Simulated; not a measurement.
Values are calculated unless marked as measured or tabulated.
B, 5 electrons, occupied as [He] 2s2 2p1.

Code: a radial shooting solver on a logarithmic mesh with Libxc functionals. Model: non-relativistic Kohn-Sham, TPSS, spin-polarised, spherical densities, point nucleus; open shells are filled with parallel spins first; meta-GGA in the generalised Kohn-Sham scheme.

Energy parts (eV):
total: -670.894
kinetic: 668.225
electron-nucleus: -1549.396
Hartree: 315.585
exchange-correlation: -105.308

Orbitals (lengths in bohr, moments of r in powers of bohr; r(max) is where P^2 peaks):
| orbital | occ. | eigenvalue (eV) | <r^2> | r(max) |
|---|---|---|---|---|
| 1s up | 1 | -182.6237 | 0.1460 | 0.2110 |
| 1s down | 1 | -182.3031 | 0.1452 | 0.2109 |
| 2s up | 1 | -10.2230 | 4.457 | 1.504 |
| 2s down | 1 | -8.8594 | 4.715 | 1.548 |
| 2p up | 1 | -3.9800 | 6.523 | 1.571 |

The highest occupied level is 2p up at -3.980 eV. The electron density at the nucleus is 72.18 e/bohr^3. For comparison, the ionisation energy in NIST's Atomic Spectra Database is 8.298 eV (measured). In exact Kohn-Sham theory the highest level is minus the ionisation energy, but local and semilocal functionals leave it too shallow, through self-interaction and a potential that decays too fast; potentials with the right tail come closer. Summed over all electrons, <r^2> = 15.99 bohr^2, which gives a Langevin (diamagnetic) susceptibility term of -12.7 x 10^-6 cm^3/mol. The spin density at the nucleus is 0.00594 e/bohr^3 (1s -0.07815, 2s 0.08409), a Fermi contact field of 0.312 T. The density falls to 0.001 e/bohr^3 at r = 3.88 bohr. Spin moment in Bohr magnetons: 1.

Empty levels of this run are not shown, since the potential may be unsettled where no density lies.

Run time: the calculation behind this needed 0.19 s of wall time on one thread (processor not recorded).
